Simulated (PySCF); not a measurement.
**Removing an electron from `BrC1CCCCC1`**

C₆H₁₁Br.
Z-matrix (Å and degrees, PBE0-D3(BJ)/def2-SVP geometry), rows numbered from 1:
```
Br
C   1  1.9772
C   2  1.5207  1  110.02
C   3  1.5243  2  112.73  1   -71.48
C   4  1.5257  3  111.42  2   -53.30
C   5  1.5257  4  111.38  3    55.07
C   2  1.5206  1  109.96  3  -124.05
H   2  1.0977  1  102.74  3   117.99
H   3  1.1003  2  110.13  1    53.48
H   3  1.1063  2  106.40  1   168.65
H   4  1.1033  3  108.87  2    67.57
H   4  1.1014  3  109.71  2  -176.18
H   5  1.1017  4  110.31  3   177.91
H   5  1.1057  4  109.22  3   -65.67
H   6  1.1033  5  109.52  4    65.38
H   6  1.1014  5  110.65  4  -177.45
H   7  1.1003  2  110.13  1   -53.46
H   7  1.1063  2  106.41  1  -168.64
```

Level: wB97X-D/def2-SVPD (PySCF). Frontier orbitals with their largest atomic shares (Löwdin; up to four atoms above 4 %):

| orbital | ε (eV) | main atoms |
| --- | --- | --- |
| HOMO−3 | -10.81 | C5 16 %, C4 13 %, C6 13 %, C3 11 % |
| HOMO−2 | -10.78 | C5 16 %, C6 15 %, C4 15 %, C7 10 % |
| HOMO−1 | -9.65 | Br1 80 %, C2 7 % |
| HOMO | -9.55 | ? |
| LUMO | 1.62 | Br1 63 %, C2 22 % |
| LUMO+1 | 2.16 | Br1 19 %, H8 9 %, C3 9 %, C7 9 % |
| LUMO+2 | 2.65 | Br1 35 %, H11 8 %, H15 8 %, H13 6 % |

Q: What vertical ionisation energy does ΔSCF give, and how far is −ε(HOMO) from it?

A: ΔSCF: 9.91 eV (957 kJ/mol; threshold wavelength 125 nm); ⟨S²⟩ of the doublet left behind is 0.753, against 0.75 for a pure doublet. −ε(HOMO) is 9.55 eV, 0.36 eV below it. In exact Kohn–Sham theory the two would be equal; wB97X-D (range-separated hybrid) falls short of its own ΔSCF value by 4 %. Holes in the HOMO−1 and HOMO−2 were tried too where these lie within 1.2 eV of the HOMO; the lowest converged state counts.

Q: On which atoms does the HOMO lie?

A: Br1 (alkyl bromine) 75 %, C2 (sp3 C–Br carbon) 9 %, so more than half of it is on one atom. The HOMO−1 lies 0.10 eV lower.

Q: What total energies stand behind the ΔSCF value?

A: E(N) = -2808.95630 Eh and E(N − 1) = -2808.59196 Eh at the same geometry, 0.36434 Eh apart.

Q: Shift the occupied levels rigidly so that −ε(HOMO) equals the ΔSCF value. What binding energies result?

A: The shift is +0.36 eV: HOMO 9.91, HOMO−1 10.01, HOMO−2 11.14, HOMO−3 11.17 eV. A rigid shift is only a rough guide to the deeper ionisations.

Isolated species at its PBE0-D3(BJ)/def2-SVP geometry (one conformer only). The calculation is non-relativistic, for bromine too.

wB97X-D is run here without its empirical dispersion term; that term would change no orbital, density or response property at a fixed geometry.

Run time: the TDDFT wB97X-D/def2-SVPD run behind this (18 atoms in its input) took 2.6 min of wall time on one thread (processor not recorded).
